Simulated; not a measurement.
`[OH][AlH][SiH3]` + `C[SiH](O)S` → `C[SiH](S)O[SiH3]` + `[OH][AlH2]`  (cleavage of the Si–Al bond)

Program: an electronic-structure code. Geometries: PBE0-D4/def2-TZVP. ΔE: electronic, gas phase. CCSD(T)/CBS adds triple-zeta CCSD(T) − MP2 to the extrapolated MP2 energy (def2 sets, frozen cores). This one scheme is used for every species. Functionals use def2-TZVPP. One conformer a species, not always the lowest.

`[OH][AlH][SiH3]`:

Cartesian coordinates in Å:
```
O 1.743 -0.183 1.305
Al 0.849 -0.580 -0.084
Si -1.302 0.557 -0.344
H 2.598 -0.564 1.502
H 1.452 -1.635 -1.109
H -2.397 -0.431 -0.571
H -1.277 1.452 -1.538
H -1.667 1.384 0.839
```

`C[SiH](O)S`:

Z-matrix (Å, degrees):
```
C
Si 1 1.852
H 1 1.092 2 110.6
H 1 1.093 2 110.2 3 120.2
H 1 1.092 2 110.7 3 -120.3
O 2 1.646 1 105.8 3 -177.6
S 2 2.141 1 113.0 3 59.5
H 2 1.487 1 112.4 3 -55.4
H 6 0.959 2 116.8 1 -171.3
H 7 1.345 2 94.6 1 54.7
```

`C[SiH](S)O[SiH3]`:

```xyz
13

C     1.833   -0.723   -0.706
Si    0.230    0.182   -0.929
S     0.588    2.204   -0.323
O    -0.954   -0.501   -0.029
Si   -1.669   -0.339    1.438
H     1.702   -1.781   -0.943
H     2.603   -0.314   -1.364
H     2.184   -0.645    0.325
H    -0.244    0.163   -2.333
H    -0.591    2.661   -0.777
H    -0.651   -0.329    2.521
H    -2.454    0.921    1.497
H    -2.576   -1.497    1.623
```

`[OH][AlH2]`:

Cartesian coordinates in Å:
```
O -0.262 -0.850 0.831
Al 0.262 0.392 -0.199
H -1.009 -1.414 0.638
H -0.504 0.657 -1.561
H 1.513 1.215 0.292
```

CCSD(T)/CBS gives -97.1 kJ/mol.

Another level gave -98.3 kJ/mol. Which?
A. CCSD/def2-TZVPP
B. HF/def2-TZVPP
C. PBE0/def2-TZVPP
D. PBE-D4/def2-TZVPP

A. CCSD/def2-TZVPP -98.3, PBE0 -74.6, HF/def2-TZVPP -118.5, PBE-D4 -70.1 kJ/mol.

Largest T1 diagnostic among the species: 0.014.

The D4 term adds −7.6 kJ/mol with B3LYP and −4.4 kJ/mol with PBE0; it sums over pairs of atoms, weighted by their polarisabilities, and B3LYP, whose exchange is more repulsive, gets the larger term. In def2-TZVPP, CCSD(T) changes the Hartree–Fock value by +22.8 kJ/mol (the triples alone add +2.6 kJ/mol) and MP2 changes it by +12.9 kJ/mol. From PBE to PBE0 (25 % exact exchange), in def2-TZVPP and without D4, ΔE moves by −9.3 kJ/mol.

B3LYP here is the variant with VWN-RPA as its local correlation; programs differ in this.

CCSD(T)/CBS has its own doubt, a few kJ/mol and more with outer-core shells, so smaller differences from it don't rank the levels.

Wall-clock times of runs on species here (5 to 13 atoms): PBE-D4/def2-TZVPP single point (4 runs), 0.7 to 4.2 s each on 2 to 4 threads; PBE0-D4/def2-TZVPP single point (4 runs), 0.7 to 6.5 s each on 2 to 4 threads; PBE0-D4/def2-TZVP relaxation (4 runs), 2.9 s to 6.5 min each on 2 to 4 threads; CCSD(T)/def2-TZVPP single point (4 runs), 2.9 s to 6.6 min each on 2 to 4 threads; PBE0-D4/def2-TZVP vibrational analysis (3 runs), 22 s to 2.5 min each on 2 threads. They ran on Arm Neoverse V1 or Arm Neoverse V2 (where recorded). Some hosts were shared, so the times are rough. The program was a development build.
